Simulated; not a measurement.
Q: The mean radii <r> (bohr) of the occupied orbitals of an atom or ion are listed with their occupations. All-electron calculation, scalar-relativistic Kohn-Sham, PBE, spin-polarised, spherical densities, finite nucleus; Fermi nuclear charge, rms radius of each element as measured or else 0.836 A^(1/3) + 0.57 fm. Program: a radial shooting solver on a logarithmic mesh with Libxc functionals.

| orbital | occ. | <r> |
|---|---|---|
| 1s down | 1 | 0.01124 |
| 1s up | 1 | 0.01124 |
| 2s up | 1 | 0.04712 |
| 2s down | 1 | 0.04712 |
| 2p up | 3 | 0.04577 |
| 2p down | 3 | 0.04577 |
| 3s up | 1 | 0.1222 |
| 3s down | 1 | 0.1222 |
| 3p up | 3 | 0.1295 |
| 3p down | 3 | 0.1295 |
| 3d up | 5 | 0.1187 |
| 3d down | 5 | 0.1187 |
| 4s up | 1 | 0.2614 |
| 4s down | 1 | 0.2614 |
| 4p up | 3 | 0.2875 |
| 4p down | 3 | 0.2874 |
| 4d up | 5 | 0.2968 |
| 4d down | 5 | 0.2967 |
| 4f up | 7 | 0.2848 |
| 4f down | 7 | 0.2847 |
| 5s up | 1 | 0.5239 |
| 5s down | 1 | 0.5230 |
| 5p up | 3 | 0.5957 |
| 5p down | 3 | 0.5948 |
| 5d up | 5 | 0.6753 |
| 5d down | 5 | 0.6749 |
| 6s up | 1 | 1.062 |
| 6s down | 1 | 1.068 |
| 5f up | 7 | 0.8286 |
| 6p up | 3 | 1.257 |
| 5f down | 2 | 0.8333 |
| 6p down | 3 | 1.267 |

Name the element and its charge. Open shells, if any, are filled with parallel spins first.

A: Z = 104, rutherfordium, charge +9: Rf9+ in [Rn] 5f9. The 1s radius gives Z: for a bare nucleus <r> = (2 gamma + 1)/(2Z) with gamma = sqrt(1 - (Z/c)^2), 0.01107 bohr for Z = 104, and screening makes it slightly larger (0.01124 here). The occupations add up to 95, and the charge is Z minus that.

Time and hardware: the calculation behind this took 0.31 s on one thread (processor not recorded).
